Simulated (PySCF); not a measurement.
Bonds (- single, = double, # triple, : aromatic): C1-C2, C2=O3, C2-Si4, Si4-N5, Si4-N6, N6-Si7, N6-Si8. C1 carries H9, H10, H11; Si4 carries H12; N5 carries H13, H14; Si7 carries H15, H16, H17; Si8 carries H18, H19, H20. Stereochemistry as in CC(=O)[Si@H](N)N([SiH3])[SiH3].

- geometry: GFN2-xTB
- σ from GIAO-PBE0/pcSseg-1
- code: PySCF
- no solvent, non-relativistic Hamiltonian, single conformer, rapidly exchanging positions averaged

**Question.** List the cross peaks expected in HSQC, COSY and HMBC spectra.

**Answer.** 

HSQC (one-bond C–H):
```
               δH         δC
2.63 (H9/H10/H11)  38.4 (C1)
```

HMBC (two and three bonds, from the bond graph):
```
               δH                     δC
       4.96 (H12)  251.5 (C2), 38.4 (C1)
2.63 (H9/H10/H11)             251.5 (C2)
```

No COSY cross peaks are expected.

Scale: $^{1}$H (31.72 ppm), $^{13}$C (186.93 ppm) against TMS (reference shieldings calculated alike).

The OH or NH signal is concentration- and solvent-dependent in practice; the value given is the gas-phase one. Shifts are as computed. Against solution values, carbons near 30 ppm lie about +3 ppm off and those near 130 ppm about +5 ppm. Of 1211 compounds with measured shifts, 218 miss one by over three times the rms of a fit or turn the order of signals round; such compounds aren't used in these exercises.

Cost: the PBE0/pcSseg-1 NMR shielding run behind this (20 atoms in its input) took 64 s of wall time on one thread of Arm Neoverse V1, with a peak memory of 0.94 GiB. The host was shared with other jobs, which can slow a run.
